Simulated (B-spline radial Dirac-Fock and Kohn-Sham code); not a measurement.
## The Lv atom: differential elastic cross section for positrons at 3.1 keV

These are calculated numbers from a radial atomic solver; the model is relativistic (Dirac) partial waves in the static field of the Dirac-Fock atom, without polarisation or absorption potentials.

The run's input, task.json:

```json
{"items": [{
  "Z": 116,
  "q": 0,
  "cfg": [[1, 0, 2], [2, 0, 2], [2, 1, 6], [3, 0, 2], [3, 1, 6], [3, 2, 10], [4, 0, 2], [4, 1, 6], [4, 2, 10], [4, 3, 14], [5, 0, 2], [5, 1, 6], [5, 2, 10], [5, 3, 14], [6, 0, 2], [6, 1, 6], [6, 2, 10], [7, 0, 2], [7, 1, 4]],
  "A": 293,
  "rrms": 6.1226,
  "do": "elastic",
  "energies": [[3100.0, 1]],
  "theta": [5, 10, 15, 20, 25, 30, 35, 40, 45, 50, 55, 60, 65, 70, 75, 80, 85, 90, 95, 100, 105, 110, 115, 120, 125, 130, 135, 140, 145, 150, 155, 160, 165, 170, 175]
}]}
```

Launch: `python xray2_run.py task.json out`

```csv
θ (°),dσ/dΩ (Å²/sr)
5,18.9
10,2.92
15,0.925
20,0.424
25,0.230
30,0.139
35,0.0904
40,0.0626
45,0.0452
50,0.0339
55,0.0262
60,0.0207
65,0.0167
70,0.0137
75,0.0115
80,0.00970
85,0.00831
90,0.00721
95,0.00633
100,0.00560
105,0.00501
110,0.00452
115,0.00412
120,0.00378
125,0.00350
130,0.00326
135,0.00307
140,0.00290
145,0.00276
150,0.00265
155,0.00256
160,0.00249
165,0.00243
170,0.00239
175,0.00237
```

The total elastic cross section is 2.15 Å², the first transport cross section 0.118 Å² and the second, weighted with (3/2) sin²θ, 0.229 Å². The mean deflection is ⟨1 − cos θ⟩ = 0.0549, and 1.2 % of the collisions scatter beyond 90°.

Phase shifts modulo π (rad) for κ = −1 to −5: 0.605, -1.313, -0.386, 0.316, 0.852.
